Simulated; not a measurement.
Species: No2+. Configuration: [Rn] 5f14 (the NIST ground configuration). Calculated with a radial shooting solver on a logarithmic mesh with Libxc functionals: scalar-relativistic Kohn-Sham, PBEsol, spin-polarised, spherical densities, point nucleus.

Normalised radial functions P(r) = r R(r), r in bohr:

| r | 6p |
|---|---|
| 0.002125 | 0.0106 |
| 0.002454 | 0.0132 |
| 0.002857 | 0.0166 |
| 0.003299 | 0.0205 |
| 0.00381 | 0.0254 |
| 0.004436 | 0.0317 |
| 0.005123 | 0.0389 |
| 0.005916 | 0.0475 |
| 0.006832 | 0.0577 |
| 0.007954 | 0.0702 |
| 0.009186 | 0.0839 |
| 0.01061 | 0.0991 |
| 0.01235 | 0.1165 |
| 0.01426 | 0.1336 |
| 0.01647 | 0.1501 |
| 0.01918 | 0.1652 |
| 0.02215 | 0.1750 |
| 0.02558 | 0.1777 |
| 0.02954 | 0.1701 |
| 0.03439 | 0.1477 |
| 0.03971 | 0.1103 |
| 0.04586 | 0.0564 |
| 0.05339 | -0.0160 |
| 0.06166 | -0.0927 |
| 0.07121 | -0.1662 |
| 0.0829 | -0.2237 |
| 0.09574 | -0.2419 |
| 0.1106 | -0.2105 |
| 0.1277 | -0.1246 |
| 0.1487 | 0.0143 |
| 0.1717 | 0.1627 |
| 0.1983 | 0.2848 |
| 0.2308 | 0.3357 |
| 0.2666 | 0.2776 |
| 0.3079 | 0.1159 |
| 0.3584 | -0.1242 |
| 0.4139 | -0.3441 |
| 0.478 | -0.4758 |
| 0.5521 | -0.4614 |
| 0.6427 | -0.2743 |
| 0.7422 | 0.0235 |
| 0.8572 | 0.3623 |
| 0.9979 | 0.6763 |
| 1.152 | 0.8721 |
| 1.331 | 0.9450 |
| 1.549 | 0.8987 |
| 1.789 | 0.7704 |
| 2.067 | 0.5997 |
| 2.387 | 0.4239 |
| 2.779 | 0.2634 |
| 3.209 | 0.1503 |
| 3.706 | 0.0760 |
| 4.314 | 0.0318 |
| 4.982 | 0.0118 |

6p: eigenvalue -40.837 eV, 4 radial nodes at r = 0.0517, 0.147, 0.332, 0.735 bohr, <r> = 1.55 bohr, 90 % of the charge inside 2.25 bohr.

The run behind this took 0.41 s on one thread (processor not recorded).
